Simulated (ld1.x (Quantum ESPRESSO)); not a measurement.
**PBEsol RRKJ dataset for At (Z = 85), scalar-relativistic all-electron reference.**

At (Z = 85), norm-conserving RRKJ (Kleinman–Bylander form), made with ld1.x (Quantum ESPRESSO) 7.5 (PBEsol, scalar-relativistic). Core [Xe] 4f14, reference 5d10 6s2 6p3 (charge +2). Waves: 6s (bound): rc 1.45 bohr; 6p (bound): rc 1.85 bohr; 5d (bound): rc 1.10 bohr. Local part: the d channel. Core correction: none.

All-electron outer shells of the reference configuration (PBEsol, scalar-relativistic, ld1.x):

```json
{"shell": "5p", "level (eV)": "-135.94", "outermost node (bohr)": "0.46", "outermost maximum (bohr)": "0.81"}
{"shell": "5d", "level (eV)": "-58.65", "outermost node (bohr)": "0.49", "outermost maximum (bohr)": "0.97"}
{"shell": "6s", "level (eV)": "-37.34", "outermost node (bohr)": "0.93", "outermost maximum (bohr)": "1.68"}
{"shell": "6p", "level (eV)": "-23.14", "outermost node (bohr)": "1.07", "outermost maximum (bohr)": "2.08"}
```

**Question.** Does the generator finish with these settings?

**Answer.** No. ld1.x (Quantum ESPRESSO) 7.5 stopped with "compute_chi: n is too large": the Bessel-function wave could not be built (negative determinant in compute_phi), and the routine for χ then failed on it.

Cost: the calculation behind this lasted 0.14 s of wall time on one thread (processor not recorded).
